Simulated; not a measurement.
`[SiH3][N]1[CH2][AlH]1` + `[SiH3]C1=CN1` → `[SiH3]C1=CN1[SiH3]` + `[CH2]1[NH][AlH]1`  (ligand exchange at the Si–N bond)

Program: an electronic-structure code. Geometries: PBE0-D4/def2-TZVP. ΔE: electronic, gas phase. CBS: MP2 limit from def2 TZ/QZ plus the TZ coupled-cluster correction, frozen cores. Functionals use def2-TZVPP. B3LYP here is the variant with VWN-RPA as its local correlation; programs differ in this.

```tsv
level	ΔE (kcal/mol)
PBE-D4	9.4
B3LYP-D4	10.0
B2PLYP	10.5
HF/def2-TZVPP	13.2
MP2/def2-TZVPP	10.9
CCSD/def2-TZVPP	11.9
SCS-MP2/def2-QZVPP	11.1
CCSD/CBS(def2)	11.4
```

**Question.** What does CCSD(T)/CBS give? (Best estimate.)

**Answer.** The program gave: +10.8 kcal/mol. The listed levels differ from it by -1.4, -0.8, -0.3, 2.4, 0.1, 1.1, 0.3, 0.6 kcal/mol.

Largest T1 diagnostic among the species: 0.015.

From PBE to PBE0 (25 % exact exchange), in def2-TZVPP and without D4, ΔE moves by +1.2 kcal/mol. In def2-TZVPP, CCSD(T) changes the Hartree–Fock value by −1.9 kcal/mol (the triples alone add −0.6 kcal/mol) and MP2 changes it by −2.3 kcal/mol.

CCSD(T)/CBS has its own doubt, a few kJ/mol and more with outer-core shells, so smaller differences from it don't rank the levels.

Wall times of runs on species here (7 to 12 atoms): PBE-D4/def2-TZVPP single point (4 runs), 1.4 to 4.2 s each on 2 to 4 threads; PBE0-D4/def2-TZVP vibrational analysis (3 runs), 42 s to 3.4 min each on 2 threads. They ran on Arm Neoverse V1 or Arm Neoverse V2. The hosts were shared, and the program was a development build.
